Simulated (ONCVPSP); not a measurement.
**Fe (Z = 26): ONCV pseudisation with PBE, non-relativistic reference atom.**

The input file (ONCVPSP 4.0.1):

```
# ATOM AND REFERENCE CONFIGURATION
# atsym  z   nc   nv     iexc    psfile
  Fe 26.00    3    4        4      upf
#
#   n    l    f
    1    0    2.00
    2    0    2.00
    2    1    6.00
    3    0    2.00
    3    1    6.00
    3    2    6.00
    4    0    2.00
#
# PSEUDOPOTENTIAL AND OPTIMIZATION
# lmax
    2
#
#   l,   rc,      ep,       ncon, nbas, qcut
    0    1.20    0.00    4    8    8.70
    1    1.00    0.00    3    7   14.70
    2    1.45    0.00    3    8    9.40
#
# LOCAL POTENTIAL
# lloc, lpopt,  rc(5),   dvloc0
    4    5    0.85    1.00
#
# VANDERBILT-KLEINMAN-BYLANDER PROJECTORs
# l, nproj, debl
    0    3    3.80
    1    2    3.00
    2    1    0.90
#
# MODEL CORE CHARGE
# icmod, fcfact, rcfact
    3    2.25    1.10
#
# LOG DERIVATIVE ANALYSIS
# epsh1, epsh2, depsh
   -5.00    5.00    0.04
#
# OUTPUT GRID
# rlmax, drl
    6.00    0.01
#
# TEST CONFIGURATIONS
# ncnf
    4
# nvcnf
#   n    l    f
    4
    3    0    2.00
    3    1    6.00
    3    2    6.00
    4    0    1.00
#
    4
    3    0    2.00
    3    1    6.00
    3    2    6.00
    4    0    0.00
#
    4
    3    0    2.00
    3    1    6.00
    3    2    5.00
    4    0    0.00
#
    4
    3    0    2.00
    3    1    6.00
    3    2    7.00
    4    0    0.00
#
```

Command:

```bash
oncvpspnr.x < Fe.dat > Fe.out
```

The program printed (shortened: citation, most of the input echo, consistency checks and plot data are left out):

```
ONCVPSP  (Optimized Norm-Conservinng Vanderbilt PSeudopotential)
scalar-relativistic version 4.0.1

#   n    l    f        energy (Ha)
    1    0    2.00    -2.5478937E+02
    2    0    2.00    -2.9629716E+01
    2    1    6.00    -2.5568839E+01
    3    0    2.00    -3.3788173E+00
    3    1    6.00    -2.1914078E+00
    3    2    6.00    -2.8575591E-01
    4    0    2.00    -1.9113807E-01

Reference configufation results
  iterations    29
  all-electron total energy (Ha)   -1.26329469D+03

Begin loop to  construct optimized pseudo wave functions
and semi-local pseudopoentials for all angular momenta

   Wellstate for l =  0  n =  6
     eigenvalue =   3.6089
     asymptotic potential =   4.1089
     half-point radius =  3.1038

Calculating optimized projector #   1

 for l=   0

    Fraction of norm inside rc  0.888767
    Optimizing pswf for qcut=   8.71 a_B^-1,  ecut=  37.96 Ha
    Residual kinetic energy error=  9.27D-05 Ha

    Energy error per electron        Cutoff
         Ha          eV             Ha
         0.01000     0.27211       23.48
         0.00100     0.02721       31.17
         0.00010     0.00272       38.40
         0.00001     0.00027      116.85

Calculating optimized projector #   2

 for l=   0

    Fraction of norm inside rc  0.030434
    Optimizing pswf for qcut=   8.71 a_B^-1,  ecut=  37.96 Ha
    Residual kinetic energy error=  2.83D-05 Ha

    Energy error per electron        Cutoff
         Ha          eV             Ha
         0.01000     0.27211        7.89
         0.00100     0.02721       26.24
         0.00010     0.00272       34.08
         0.00001     0.00027       52.53

Calculating optimized projector #   3

 for l=   0

    Fraction of norm inside rc  0.047865
    Optimizing pswf for qcut=   8.71 a_B^-1,  ecut=  37.96 Ha
    Residual kinetic energy error=  2.03D-04 Ha

    Energy error per electron        Cutoff
         Ha          eV             Ha
         0.01000     0.27211       21.98
         0.00100     0.02721       32.52
         0.00010     0.00272       40.72
         0.00001     0.00027       73.52

   Wellstate for l =  1  n =  4
     eigenvalue =   0.8086
     asymptotic potential =   1.3086
     half-point radius =  2.1319

Calculating optimized projector #   1

 for l=   1

    Fraction of norm inside rc  0.705736
    Optimizing pswf for qcut=  14.68 a_B^-1,  ecut= 107.74 Ha
    Residual kinetic energy error=  1.09D-07 Ha

    Energy error per electron        Cutoff
         Ha          eV             Ha
         0.01000     0.27211       24.71
         0.00100     0.02721       57.79
         0.00010     0.00272       74.89
         0.00001     0.00027       87.26

Calculating optimized projector #   2

 for l=   1

    Fraction of norm inside rc  0.080201
    Optimizing pswf for qcut=  14.68 a_B^-1,  ecut= 107.74 Ha
    Residual kinetic energy error=  2.89D-08 Ha

    Energy error per electron        Cutoff
         Ha          eV             Ha
         0.01000     0.27211       21.53
         0.00100     0.02721       43.02
         0.00010     0.00272       68.52
         0.00001     0.00027       83.39

Calculating optimized projector #   1

 for l=   2

    Fraction of norm inside rc  0.763257
    Optimizing pswf for qcut=   9.41 a_B^-1,  ecut=  44.28 Ha
    Residual kinetic energy error=  4.59D-05 Ha

    Energy error per electron        Cutoff
         Ha          eV             Ha
         0.01000     0.27211       32.28
         0.00100     0.02721       37.86
         0.00010     0.00272       42.75
         0.00001     0.00027      123.86

Construct Vanderbilt / Kleinmman-Bylander projectors

B matrix Hermiticity error, ll=   0
   1   2    1.4782E-08
   1   3    3.2122E-08
   2   3   -9.5654E-10

  Orthonormal projector coefficients  2.4255E+01  7.2895E+00  1.5689E+00

B matrix Hermiticity error, ll=   1
   1   2    8.0663E-09

  Orthonormal projector coefficients  7.8715E+00  8.3512E-01

Model core correction analysis
  based on d2Exc/dn_idn_j

d2excae - all-electron derivatives

   -4.247298D-02   -3.946660D-02   -2.836208D-02   -1.947291D-03
   -3.946684D-02   -3.787633D-02   -2.808313D-02   -2.310373D-03
   -2.836255D-02   -2.808340D-02   -2.571314D-02   -6.849286D-03
   -1.947082D-03   -2.309990D-03   -6.847601D-03   -3.130837D-02

d2excps - pseudofunction derivatives with no core correction

   -4.800087D-02   -4.098391D-02   -2.884142D-02   -2.507900D-03
   -4.098520D-02   -3.947919D-02   -2.968867D-02   -2.488632D-03
   -2.884176D-02   -2.968886D-02   -2.721160D-02   -6.683379D-03
   -2.507850D-03   -2.488263D-03   -6.681692D-03   -3.134002D-02

rms 2nd derivative error    1.701888E-03

rmatch, rhocmatch    0.4270   35.6567

Teter function model core charge with specified parameters

d2excps - pseudofunction derivatives with core correction

   -4.247093D-02   -3.994088D-02   -2.889435D-02   -2.114685D-03
   -3.994096D-02   -3.894941D-02   -2.958162D-02   -2.417455D-03
   -2.889459D-02   -2.958183D-02   -2.712221D-02   -6.689770D-03
   -2.114488D-03   -2.417086D-03   -6.688082D-03   -3.131197D-02

rms 2nd derivative error    7.405123E-04

Pseudoatom total energy -121.048365

Diagnostic tests using Vanderbilt-Kleinman-Bylander pseudopotentials
  1 or more projectors used as specified by nproj input data

   l    rcore       rmatch      e in        delta e   norm test  slope test

   0   1.2019020   1.2383944  -3.3788173   0.0000006   1.0000002   1.0000003
   0   1.2019020   1.2383944  -0.1911381  -0.0000000   1.0000000   1.0000000
   0   1.2019020   1.2383944   3.6088619   0.0000001   1.0000000   1.0000000

   1   1.0044531   1.0349504  -2.1914078  -0.0000007   1.0000002   0.9999998
   1   1.0044531   1.0349504   0.8085922  -0.0000004   0.9999995   0.9999995

   2   1.4554740   1.4996653  -0.2857559  -0.0000911   0.9999744   0.9998269

 Testing for bound ghosts
   n   l    E NL Schr. Eq   E Basis Diag.   E Cutoff

   1   0       -3.378817       -3.378803    242.13
   2   0       -0.191138        0.050926    242.13

   2   1       -2.191409       -2.190199    220.33

   3   2       -0.285847       -0.282592    121.92

 Testing for highly-localized positive-energy ghosts
       l    <radius>/rc     E Basis Diag.   E Cutoff

       0        0.835725       29.686751    242.13  WARNING - GHOST(+)

Test configuration 0

   n   l     f        eae           eps        diff
   1   0  2.0000 -254.78936989
   2   0  2.0000  -29.62971570
   2   1  6.0000  -25.56883948
   3   0  2.0000   -3.37881733   -3.37881675    5.86D-07
   3   1  6.0000   -2.19140782   -2.19140854   -7.20D-07
   3   2  6.0000   -0.28575591   -0.28584706   -9.11D-05
   4   0  2.0000   -0.19113807   -0.19113807   -2.46D-09

    Total energies and differences
      AE_ref= -1.26329469D+03  AE_tst= -1.26329469D+03  dif=  0.00D+00
      PS_ref= -1.21048365D+02  PS_tst= -1.21048365D+02  dif= -2.13D-13
      PSP excitation error=  2.13D-13

Test configuration 1

   n   l     f        eae           eps        diff
   1   0  2.0000 -255.10295068
   2   0  2.0000  -29.93664455
   2   1  6.0000  -25.87634449
   3   0  2.0000   -3.69023914   -3.69069048   -4.51D-04
   3   1  6.0000   -2.50320763   -2.50340908   -2.01D-04
   3   2  6.0000   -0.59439903   -0.59498383   -5.85D-04
   4   0  1.0000   -0.44681369   -0.44671918    9.45D-05

    Total energies and differences
      AE_ref= -1.26329469D+03  AE_tst= -1.26297865D+03  dif=  3.16D-01
      PS_ref= -1.21048365D+02  PS_tst= -1.20732365D+02  dif=  3.16D-01
      PSP excitation error=  4.19D-05

Test configuration 2

   n   l     f        eae           eps        diff
   1   0  2.0000 -255.47111546
   2   0  2.0000  -30.29479859
   2   1  6.0000  -26.23535996
   3   0  2.0000   -4.05315162   -4.05468271   -1.53D-03
   3   1  6.0000   -2.86615466   -2.86699772   -8.43D-04
   3   2  6.0000   -0.95126686   -0.95275721   -1.49D-03

    Total energies and differences
      AE_ref= -1.26329469D+03  AE_tst= -1.26239091D+03  dif=  9.04D-01
      PS_ref= -1.21048365D+02  PS_tst= -1.20144786D+02  dif=  9.04D-01
      PSP excitation error=  1.99D-04

Test configuration 3

   n   l     f        eae           eps        diff
   1   0  2.0000 -256.18692146
   2   0  2.0000  -31.03403991
   2   1  6.0000  -26.97249995
   3   0  2.0000   -4.74158519   -4.74535505   -3.77D-03
   3   1  6.0000   -3.54620063   -3.54908127   -2.88D-03
   3   2  5.0000   -1.59759777   -1.59549822    2.10D-03

    Total energies and differences
      AE_ref= -1.26329469D+03  AE_tst= -1.26112534D+03  dif=  2.17D+00
      PS_ref= -1.21048365D+02  PS_tst= -1.18878806D+02  dif=  2.17D+00
      PSP excitation error= -2.11D-04

Test configuration 4

   n   l     f        eae           eps        diff
   1   0  2.0000 -254.90118286
   2   0  2.0000  -29.71059203
   2   1  6.0000  -25.65268247
   3   0  2.0000   -3.48813894   -3.48619168    1.95D-03
   3   1  6.0000   -2.30659541   -2.30389188    2.70D-03
   3   2  7.0000   -0.42489598   -0.42491496   -1.90D-05

    Total energies and differences
      AE_ref= -1.26329469D+03  AE_tst= -1.26306767D+03  dif=  2.27D-01
      PS_ref= -1.21048365D+02  PS_tst= -1.20822438D+02  dif=  2.26D-01
      PSP excitation error=  1.09D-03
```

oncvpspnr.x prints “scalar-relativistic version” in its banner although the run is non-relativistic.

The run took about 2.7 s on one core of a shared server CPU.
